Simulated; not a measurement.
def2 core potentials replace the inner electrons of Sn.

Species: C$_{10}$H$_{27}$N$_{3}$Sn, SMILES `CCC[CH2][Sn]([N](C)C)([N](C)C)[N](C)C` (charge 0, multiplicity 1).

The numbers are results of PBE0-D3(BJ)/def2-SVP, not measurements. No frequencies were computed at this level.

Input:
```yaml
crystal:
  periodic: [false, false, false]
  atoms:
    - { symbol: C, position_ang: [4.919765, 0.541972, 0.506671] }
    - { symbol: C, position_ang: [3.812831, 0.788074, -0.510754] }
    - { symbol: C, position_ang: [2.457855, 0.297614, 0.004986] }
    - { symbol: C, position_ang: [1.36484, 0.551104, -1.011767] }
    - { symbol: Sn, position_ang: [-0.685016, -0.036422, -0.223366] }
    - { symbol: N, position_ang: [-1.110154, -2.137155, 0.157182] }
    - { symbol: C, position_ang: [-0.070137, -2.819474, 0.889957] }
    - { symbol: C, position_ang: [-1.517692, -2.914111, -0.98802] }
    - { symbol: N, position_ang: [-2.183668, 1.033904, -1.363546] }
    - { symbol: C, position_ang: [-2.069344, 0.973215, -2.800315] }
    - { symbol: C, position_ang: [-3.551641, 0.839455, -0.951059] }
    - { symbol: N, position_ang: [-0.670256, 0.696088, 1.75404] }
    - { symbol: C, position_ang: [-0.543014, 2.12939, 1.877182] }
    - { symbol: C, position_ang: [-1.669637, 0.197951, 2.672716] }
    - { symbol: H, position_ang: [5.006637, -0.519702, 0.726699] }
    - { symbol: H, position_ang: [4.705874, 1.06647, 1.435025] }
    - { symbol: H, position_ang: [5.875712, 0.89319, 0.124967] }
    - { symbol: H, position_ang: [4.053539, 0.272419, -1.443541] }
    - { symbol: H, position_ang: [3.750066, 1.856491, -0.729018] }
    - { symbol: H, position_ang: [2.223654, 0.809845, 0.938975] }
    - { symbol: H, position_ang: [2.526415, -0.769444, 0.22329] }
    - { symbol: H, position_ang: [1.545409, -0.013221, -1.926255] }
    - { symbol: H, position_ang: [1.305435, 1.607779, -1.266193] }
    - { symbol: H, position_ang: [0.787231, -3.095906, 0.263309] }
    - { symbol: H, position_ang: [0.272746, -2.189272, 1.707064] }
    - { symbol: H, position_ang: [-0.48857, -3.738995, 1.309636] }
    - { symbol: H, position_ang: [-2.272827, -2.370784, -1.553186] }
    - { symbol: H, position_ang: [-1.960699, -3.850061, -0.635556] }
    - { symbol: H, position_ang: [-0.686931, -3.1688, -1.659443] }
    - { symbol: H, position_ang: [-2.479472, 0.05029, -3.229385] }
    - { symbol: H, position_ang: [-2.620719, 1.81574, -3.227943] }
    - { symbol: H, position_ang: [-1.024007, 1.066195, -3.089444] }
    - { symbol: H, position_ang: [-3.611229, 0.845841, 0.135528] }
    - { symbol: H, position_ang: [-3.987099, -0.096628, -1.323645] }
    - { symbol: H, position_ang: [-4.154384, 1.66788, -1.33526] }
    - { symbol: H, position_ang: [-0.205583, 2.363883, 2.890391] }
    - { symbol: H, position_ang: [-1.486068, 2.659473, 1.700979] }
    - { symbol: H, position_ang: [0.198974, 2.497833, 1.172219] }
    - { symbol: H, position_ang: [-1.301618, 0.334714, 3.693945] }
    - { symbol: H, position_ang: [-1.830299, -0.862822, 2.496635] }
    - { symbol: H, position_ang: [-2.627018, 0.726186, 2.586499] }
basis:
  gaussian: { orbitals: def2-svp }
hamiltonian:
  xc: pbe0
  dispersion: d3bj
relax:
  max_steps: 150
```

Output:

```
[...]
reference -21082.13881639 eV, -774.7543115153 hartree; 65, 65 occupied and 278, 278 virtual orbitals, 4010 factors
relax step   4: F+E_penalty+E_count = -21083.22016419 eV  Δ(F+E_penalty+E_count) = +9.773e-3 eV  max|allowed force component| = 5.951e-1 eV/Å  Δτ_max = 0.2000 Å  (30 SCF iters, rejected (line search))
these checks for a lower state are left out or cut short: starts, cluster_reference, orbital_swaps, neighbouring_geometries, increment
4010 factors; integrals over basis functions are off by at most 3.9e-4 eV
mean field -21082.18153956 eV, -774.7558815630 hartree, gradient 2.4e-5 eV, S^2 0.000000; 0 other end points of the search recorded, 0 dependent functions left out
reference -21082.18158525 eV, -774.7558832420 hartree; 65, 65 occupied and 278, 278 virtual orbitals, 4010 factors
relax step   5: F+E_penalty+E_count = -21083.25759782 eV  Δ(F+E_penalty+E_count) = -2.766e-2 eV  max|allowed force component| = 7.882e-2 eV/Å  Δτ_max = 0.0974 Å  (31 SCF iters, accepted)
these checks for a lower state are left out or cut short: starts, cluster_reference, orbital_swaps, neighbouring_geometries, increment
4010 factors; integrals over basis functions are off by at most 3.9e-4 eV
mean field -21082.18803611 eV, -774.7561203068 hartree, gradient 1.3e-5 eV, S^2 0.000000; 0 other end points of the search recorded, 0 dependent functions left out
reference -21082.18808174 eV, -774.7561219835 hartree; 65, 65 occupied and 278, 278 virtual orbitals, 4010 factors
relax step   6: F+E_penalty+E_count = -21083.26395054 eV  Δ(F+E_penalty+E_count) = -6.353e-3 eV  max|allowed force component| = 5.852e-2 eV/Å  Δτ_max = 0.0686 Å  (30 SCF iters, accepted)
these checks for a lower state are left out or cut short: starts, cluster_reference, orbital_swaps, neighbouring_geometries, increment
4010 factors; integrals over basis functions are off by at most 3.9e-4 eV
mean field -21082.19514571 eV, -774.7563815797 hartree, gradient 1.5e-5 eV, S^2 0.000000; 0 other end points of the search recorded, 0 dependent functions left out
reference -21082.19519132 eV, -774.7563832559 hartree; 65, 65 occupied and 278, 278 virtual orbitals, 4010 factors
relax step   7: F+E_penalty+E_count = -21083.26895125 eV  Δ(F+E_penalty+E_count) = -5.001e-3 eV  max|allowed force component| = 6.408e-2 eV/Å  Δτ_max = 0.0826 Å  (31 SCF iters, accepted)
these checks for a lower state are left out or cut short: starts, cluster_reference, orbital_swaps, neighbouring_geometries, increment
4010 factors; integrals over basis functions are off by at most 4.0e-4 eV
mean field evaluation 64: about -21082.1979 eV, gradient 2.6e-1 eV
mean field -21082.19810637 eV, -774.7564903818 hartree, gradient 1.3e-5 eV, S^2 0.000000; 0 other end points of the search recorded, 0 dependent functions left out
reference -21082.19815197 eV, -774.7564920579 hartree; 65, 65 occupied and 278, 278 virtual orbitals, 4010 factors
relax step   8: F+E_penalty+E_count = -21083.27115353 eV  Δ(F+E_penalty+E_count) = -2.202e-3 eV  max|allowed force component| = 7.529e-2 eV/Å  Δτ_max = 0.0604 Å  (31 SCF iters, accepted)
these checks for a lower state are left out or cut short: starts, cluster_reference, orbital_swaps, neighbouring_geometries, increment
4010 factors; integrals over basis functions are off by at most 4.0e-4 eV
mean field -21082.19882037 eV, -774.7565166209 hartree, gradient 1.3e-5 eV, S^2 0.000000; 0 other end points of the search recorded, 0 dependent functions left out
reference -21082.19886594 eV, -774.7565182956 hartree; 65, 65 occupied and 278, 278 virtual orbitals, 4010 factors
relax step   9: F+E_penalty+E_count = -21083.27228323 eV  Δ(F+E_penalty+E_count) = -1.130e-3 eV  max|allowed force component| = 3.610e-2 eV/Å  Δτ_max = 0.0505 Å  (31 SCF iters, accepted)
these checks for a lower state are left out or cut short: starts, cluster_reference, orbital_swaps, neighbouring_geometries, increment
4010 factors; integrals over basis functions are off by at most 4.0e-4 eV
mean field -21082.19982582 eV, -774.7565535705 hartree, gradient 1.3e-5 eV, S^2 0.000000; 0 other end points of the search recorded, 0 dependent functions left out
reference -21082.19987140 eV, -774.7565552456 hartree; 65, 65 occupied and 278, 278 virtual orbitals, 4010 factors
relax step  10: F+E_penalty+E_count = -21083.27298896 eV  Δ(F+E_penalty+E_count) = -7.057e-4 eV  max|allowed force component| = 2.304e-2 eV/Å  Δτ_max = 0.0290 Å  (32 SCF iters, accepted)
these checks for a lower state are left out or cut short: starts, cluster_reference, orbital_swaps, neighbouring_geometries, increment
4010 factors; integrals over basis functions are off by at most 4.0e-4 eV
mean field -21082.20018660 eV, -774.7565668292 hartree, gradient 1.3e-5 eV, S^2 0.000000; 0 other end points of the search recorded, 0 dependent functions left out
reference -21082.20023217 eV, -774.7565685038 hartree; 65, 65 occupied and 278, 278 virtual orbitals, 4010 factors
relax step  11: F+E_penalty+E_count = -21083.27333440 eV  Δ(F+E_penalty+E_count) = -3.454e-4 eV  max|allowed force component| = 1.534e-2 eV/Å  Δτ_max = 0.0254 Å  (32 SCF iters, accepted)
these checks for a lower state are left out or cut short: starts, cluster_reference, orbital_swaps, neighbouring_geometries, increment
4010 factors; integrals over basis functions are off by at most 4.0e-4 eV
mean field evaluation 96: about -21082.2003 eV, gradient 1.3e-5 eV
mean field -21082.20032330 eV, -774.7565718527 hartree, gradient 1.3e-5 eV, S^2 0.000000; 0 other end points of the search recorded, 0 dependent functions left out
reference -21082.20036885 eV, -774.7565735266 hartree; 65, 65 occupied and 278, 278 virtual orbitals, 4010 factors
relax step  12: F+E_penalty+E_count = -21083.27365955 eV  Δ(F+E_penalty+E_count) = -3.251e-4 eV  max|allowed force component| = 1.654e-2 eV/Å  Δτ_max = 0.0449 Å  (31 SCF iters, accepted)
these checks for a lower state are left out or cut short: starts, cluster_reference, orbital_swaps, neighbouring_geometries, increment
4010 factors; integrals over basis functions are off by at most 4.1e-4 eV
mean field -21082.20055697 eV, -774.7565804398 hartree, gradient 1.3e-5 eV, S^2 0.000000; 0 other end points of the search recorded, 0 dependent functions left out
reference -21082.20060251 eV, -774.7565821136 hartree; 65, 65 occupied and 278, 278 virtual orbitals, 4010 factors
relax step  13: F+E_penalty+E_count = -21083.27385157 eV  Δ(F+E_penalty+E_count) = -1.920e-4 eV  max|allowed force component| = 2.744e-2 eV/Å  Δτ_max = 0.0422 Å  (31 SCF iters, accepted)
these checks for a lower state are left out or cut short: starts, cluster_reference, orbital_swaps, neighbouring_geometries, increment
4010 factors; integrals over basis functions are off by at most 4.1e-4 eV
mean field -21082.20063071 eV, -774.7565831496 hartree, gradient 7.5e-6 eV, S^2 0.000000; 0 other end points of the search recorded, 0 dependent functions left out
reference -21082.20067624 eV, -774.7565848231 hartree; 65, 65 occupied and 278, 278 virtual orbitals, 4010 factors
relax step  14: F+E_penalty+E_count = -21083.27398496 eV  Δ(F+E_penalty+E_count) = -1.334e-4 eV  max|allowed force component| = 2.294e-2 eV/Å  Δτ_max = 0.0189 Å  (25 SCF iters, accepted)
these checks for a lower state are left out or cut short: starts, cluster_reference, orbital_swaps, neighbouring_geometries, increment
4010 factors; integrals over basis functions are off by at most 4.1e-4 eV
mean field -21082.20064070 eV, -774.7565835168 hartree, gradient 1.3e-5 eV, S^2 0.000000; 0 other end points of the search recorded, 0 dependent functions left out
reference -21082.20068622 eV, -774.7565851896 hartree; 65, 65 occupied and 278, 278 virtual orbitals, 4010 factors
relax step  15: F+E_penalty+E_count = -21083.27413503 eV  Δ(F+E_penalty+E_count) = -1.501e-4 eV  max|allowed force component| = 8.952e-3 eV/Å  Δτ_max = 0.0321 Å  (32 SCF iters, accepted)
these checks for a lower state are left out or cut short: starts, cluster_reference, orbital_swaps, neighbouring_geometries, increment
4010 factors; integrals over basis functions are off by at most 4.1e-4 eV
mean field -21082.20056016 eV, -774.7565805569 hartree, gradient 1.2e-5 eV, S^2 0.000000; 0 other end points of the search recorded, 0 dependent functions left out
reference -21082.20060566 eV, -774.7565822293 hartree; 65, 65 occupied and 278, 278 virtual orbitals, 4010 factors
relax step  16: F+E_penalty+E_count = -21083.27418128 eV  Δ(F+E_penalty+E_count) = -4.625e-5 eV  max|allowed force component| = 8.602e-3 eV/Å  Δτ_max = 0.0227 Å  (25 SCF iters, accepted)
these checks for a lower state are left out or cut short: starts, cluster_reference, orbital_swaps, neighbouring_geometries, increment
4010 factors; integrals over basis functions are off by at most 4.1e-4 eV
mean field evaluation 128: about -21082.2004 eV, gradient 2.5e-5 eV
mean field -21082.20041871 eV, -774.7565753589 hartree, gradient 2.5e-5 eV, S^2 0.000000; 0 other end points of the search recorded, 0 dependent functions left out
reference -21082.20046420 eV, -774.7565770307 hartree; 65, 65 occupied and 278, 278 virtual orbitals, 4010 factors
relax step  17: F+E_penalty+E_count = -21083.27421073 eV  Δ(F+E_penalty+E_count) = -2.946e-5 eV  max|allowed force component| = 6.039e-3 eV/Å  Δτ_max = 0.0180 Å  (24 SCF iters, accepted)
4010 factors; integrals over basis functions are off by at most 4.1e-4 eV
mean field -21082.20041871 eV, -774.7565753589 hartree, gradient 2.5e-5 eV, S^2 0.000000; 1 other end points of the search recorded, 0 dependent functions left out
reference -21082.20046420 eV, -774.7565770307 hartree; 65, 65 occupied and 278, 278 virtual orbitals, 4010 factors
Total energy: -21083.27425623 eV, -774.7960381597 hartree
Atom 0 at     4.927406     0.427137     0.415206 Å, force    -0.001917     0.000417    -0.001267 eV/Å
Atom 1 at     3.785798     0.847853    -0.496368 Å, force     0.001562    -0.000791     0.002013 eV/Å
Atom 2 at     2.426455     0.333536    -0.035412 Å, force    -0.000669     0.000376    -0.001381 eV/Å
Atom 3 at     1.279996     0.751697    -0.949015 Å, force    -0.000111     0.000074    -0.001712 eV/Å
Atom 4 at    -0.627759     0.078049    -0.220484 Å, force    -0.002905     0.001460     0.006039 eV/Å
Atom 5 at    -0.877833    -1.928760     0.060703 Å, force     0.000390    -0.002341    -0.002683 eV/Å
Atom 6 at     0.008286    -2.659440     0.922782 Å, force    -0.000350     0.001540    -0.000383 eV/Å
Atom 7 at    -1.542833    -2.725166    -0.931211 Å, force     0.002260    -0.000036     0.001890 eV/Å
Atom 8 at    -2.125521     0.698051    -1.453574 Å, force    -0.000997    -0.002055    -0.000157 eV/Å
Atom 9 at    -1.992291     0.678795    -2.882067 Å, force     0.000479     0.000720     0.000222 eV/Å
Atom 10 at    -3.480788     0.724124    -0.978430 Å, force     0.004885    -0.000085    -0.000459 eV/Å
Atom 11 at    -0.883712     0.775629     1.668767 Å, force    -0.000206     0.001287     0.001246 eV/Å
Atom 12 at    -0.515082     2.116782     2.021133 Å, force    -0.000405    -0.000277     0.000923 eV/Å
Atom 13 at    -1.807773     0.151217     2.574088 Å, force     0.001574     0.000589    -0.001509 eV/Å
Atom 14 at     5.009585    -0.670335     0.471708 Å, force    -0.000282     0.001479     0.000395 eV/Å
Atom 15 at     4.775404     0.797749     1.441792 Å, force     0.000052    -0.000498    -0.001351 eV/Å
Atom 16 at     5.894600     0.815086     0.061467 Å, force     0.000129    -0.000703    -0.000120 eV/Å
Atom 17 at     3.976023     0.491518    -1.524355 Å, force     0.000294     0.000465     0.000379 eV/Å
Atom 18 at     3.747654     1.949652    -0.564418 Å, force     0.000298    -0.001091    -0.000519 eV/Å
Atom 19 at     2.235998     0.687930     0.993485 Å, force     0.000027    -0.000250     0.000051 eV/Å
Atom 20 at     2.465026    -0.768184     0.037831 Å, force    -0.000341     0.000137     0.000066 eV/Å
Atom 21 at     1.415248     0.350916    -1.966778 Å, force     0.001730     0.000267     0.000292 eV/Å
Atom 22 at     1.225077     1.848640    -1.046758 Å, force    -0.000921    -0.001300     0.000641 eV/Å
Atom 23 at     0.851934    -3.148599     0.386738 Å, force    -0.000143     0.000035    -0.000110 eV/Å
Atom 24 at     0.440570    -1.996023     1.689309 Å, force     0.000012     0.000460     0.000005 eV/Å
Atom 25 at    -0.532126    -3.464381     1.461132 Å, force    -0.000438     0.000347     0.000278 eV/Å
Atom 26 at    -2.209276    -2.098275    -1.544459 Å, force    -0.000513    -0.000102    -0.000438 eV/Å
Atom 27 at    -2.171699    -3.507767    -0.460386 Å, force    -0.000601    -0.000131    -0.000758 eV/Å
Atom 28 at    -0.847174    -3.249881    -1.622935 Å, force    -0.000381    -0.000860    -0.001022 eV/Å
Atom 29 at    -2.444018    -0.218245    -3.361121 Å, force    -0.000264    -0.000038    -0.000121 eV/Å
Atom 30 at    -2.478921     1.562056    -3.343372 Å, force     0.000061     0.000460    -0.000730 eV/Å
Atom 31 at    -0.931907     0.707114    -3.181601 Å, force     0.000039     0.000203    -0.000198 eV/Å
Atom 32 at    -3.505277     0.800060     0.120023 Å, force    -0.000652    -0.000412     0.000267 eV/Å
Atom 33 at    -4.070623    -0.174811    -1.263027 Å, force    -0.000592    -0.000473    -0.000247 eV/Å
Atom 34 at    -4.026209     1.603607    -1.376308 Å, force    -0.000772     0.000326     0.000214 eV/Å
Atom 35 at    -0.048209     2.156413     3.026433 Å, force     0.000379     0.000377     0.000414 eV/Å
Atom 36 at    -1.375521     2.820401     2.041075 Å, force     0.000000     0.000108     0.000079 eV/Å
Atom 37 at     0.221540     2.526243     1.310542 Å, force    -0.000069     0.000282    -0.000202 eV/Å
Atom 38 at    -1.376309     0.058971     3.591740 Å, force    -0.000058     0.000205     0.000013 eV/Å
Atom 39 at    -2.055004    -0.863064     2.224109 Å, force    -0.000137     0.000150    -0.000244 eV/Å
Atom 40 at    -2.760832     0.713906     2.682217 Å, force    -0.000450    -0.000319     0.000184 eV/Å
Dipole moment:     0.219405     0.049174    -0.137129 e Å
```

Cost: around 30 core-minutes (rough).
